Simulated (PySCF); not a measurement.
How methods differ on the ionisation energy of Es⁶⁰⁺

Es⁶⁰⁺ [Kr] 4d3 [4d3/2^3, M_J = 3/2] → Es⁶¹⁺ [Kr] 4d2 [4d3/2^2, M_J = 2], as a difference of total energies. Computed with PySCF 2.14 in an even-tempered Gaussian basis (16 s from 11 bohr⁻², ratio 2.8; 14 p from 14 bohr⁻², ratio 2.8; 9 d from 14 bohr⁻², ratio 2.8; 3 f from 51 bohr⁻², ratio 3), with the two-component X2C-1e Hamiltonian. Correlated levels: [Ar] 3d10 frozen; the 90 highest virtual spinors dropped. "Screened" scales the spin-orbit matrix elements by Boettger's factors to mimic the two-electron term; Breit and QED terms are absent.

```json
{"method": "GHF (spin-free)", "ionisation energy (eV)": "3905.5"}
{"method": "GMP2 (spin-free)", "ionisation energy (eV)": "3905.3"}
{"method": "GHF (screened spin-orbit)", "ionisation energy (eV)": "3948.7"}
{"method": "GMP2 (screened spin-orbit)", "ionisation energy (eV)": "3949.2"}
```

Breit and QED terms and the two-electron picture change are absent.

The spin-free rows relax to the high-spin LS determinant and lack the spin-orbit shift.

The labels give the starting determinants; with spin-orbit coupling the two ends relaxed to ⟨J²⟩ = 3.75, ⟨L²⟩ = 7.67, ⟨S²⟩ = 2.29 and ⟨J²⟩ = 6.00, ⟨L²⟩ = 10.26, ⟨S²⟩ = 1.77.

For comparison: 3947 ± 10 eV (theoretical estimate listed by NIST; NIST Atomic Spectra Database, ionization energies).
